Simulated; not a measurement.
Results of a calculation; reference values are marked as such.
Isoelectronic series with 13 electrons, all held in the configuration [Ne] 3s2 3p1, which need not be the ground one along the series. Code: a radial shooting solver on a logarithmic mesh with Libxc functionals. Model: Dirac Kohn-Sham, LDA (Slater exchange, Perdew-Wang correlation), spin-unpolarised, spherical densities, finite nucleus; open shells are shared between the two j in proportion to 2j + 1; Fermi nuclear charge, rms radius of each element as measured or else 0.836 A^(1/3) + 0.57 fm. Total energies (hartree) and mean radii <r> (bohr):

ion	E (hartree)	3p3/2	3p1/2	3s1/2	2p3/2
Al	-241.76613	3.444	3.434	2.534	0.6054
Sc8+	-739.62659	0.9642	0.9597	0.9458	0.3057
Cu16+	-1522.86979	0.5883	0.5832	0.5961	0.2047
Rb24+	-2598.96826	0.4245	0.4186	0.4347	0.1537
Rh32+	-3979.01123	0.3319	0.3250	0.3406	0.1229
I40+	-5678.13457	0.2721	0.2641	0.2785	0.1022
Pm48+	-7716.5058	0.2301	0.2209	0.2341	0.08735
Tm56+	-10120.7919	0.1990	0.1886	0.2007	0.07612
Ir64+	-12926.5568	0.1750	0.1632	0.1743	0.06733
At72+	-16181.7777	0.1558	0.1425	0.1527	0.06024
Np80+	-19952.2152	0.1400	0.1251	0.1347	0.05440
Md88+	-24331.8196	0.1269	0.1102	0.1191	0.04950
Mt96+	-29458.3450	0.1158	0.09692	0.1054	0.04531

Run times: 13 timed runs behind this took 0.04 to 0.08 s of wall time each (median 0.04 s), on one thread (processor not recorded).
